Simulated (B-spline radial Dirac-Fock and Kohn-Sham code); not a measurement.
The computed values come from an atomic code on a B-spline grid: relaxed Dirac-Fock hole states (ΔSCF) with Breit and QED corrections and a finite nucleus. K edges are those of the screened (neutral excited atom) model, which lie within a few eV to tens of eV of tabulated edges.

An X-ray tube with a radium target emits Kα1 at 88464.4 eV and Kβ1 at 100117.2 eV. K edges of lighter neighbours: Bi 90521.1 eV, Po 93092.3 eV, At 95715.4 eV, Rn 98394.4 eV, Fr 101126.4 eV.

**Question.** Which of these can serve as a Kβ filter, and which fluoresce under Kα1?

**Answer.** A Kβ filter needs its edge between the two lines: Bi, Po, At, Rn. Kα1 excites none of their K shells.

An X-ray tube with a rhenium target emits Kα1 at 61136.6 eV and Kβ1 at 69300.1 eV. K edges of lighter neighbours: Yb 61323.6 eV, Lu 63311.5 eV, Hf 65340.0 eV, Ta 67409.2 eV, W 69519.7 eV.

**Question.** Which of these can serve as a Kβ filter, and which fluoresce under Kα1?

**Answer.** A Kβ filter needs its edge between the two lines: Yb, Lu, Hf, Ta. Kα1 excites none of their K shells.

An X-ray tube with a plutonium target emits Kα1 at 103725.2 eV and Kβ1 at 117207.7 eV. K edges of lighter neighbours: Ac 106753.7 eV, Th 109644.8 eV, Pa 112593.0 eV, U 115592.5 eV, Np 118664.4 eV.

**Question.** Which of these can serve as a Kβ filter, and which fluoresce under Kα1?

**Answer.** A Kβ filter needs its edge between the two lines: Ac, Th, Pa, U. Kα1 excites none of their K shells.

An X-ray tube with a barium target emits Kα1 at 32190.7 eV and Kβ1 at 36372.5 eV. K edges of lighter neighbours: Sb 30489.9 eV, Te 31811.5 eV, I 33164.9 eV, Xe 34560.0 eV, Cs 35984.4 eV.

**Question.** Which of these can serve as a Kβ filter, and which fluoresce under Kα1?

**Answer.** A Kβ filter needs its edge between the two lines: I, Xe, Cs. Kα1 lies above the K edges of Sb, Te, which therefore fluoresce.

An X-ray tube with a technetium target emits Kα1 at 18365.5 eV and Kβ1 at 20614.3 eV. K edges of lighter neighbours: Sr 16108.9 eV, Zr 17998.0 eV, Nb 18984.3 eV, Mo 19999.6 eV.

**Question.** Which of these can serve as a Kβ filter, and which fluoresce under Kα1?

**Answer.** A Kβ filter needs its edge between the two lines: Nb, Mo. Kα1 lies above the K edges of Sr, Zr, which therefore fluoresce.
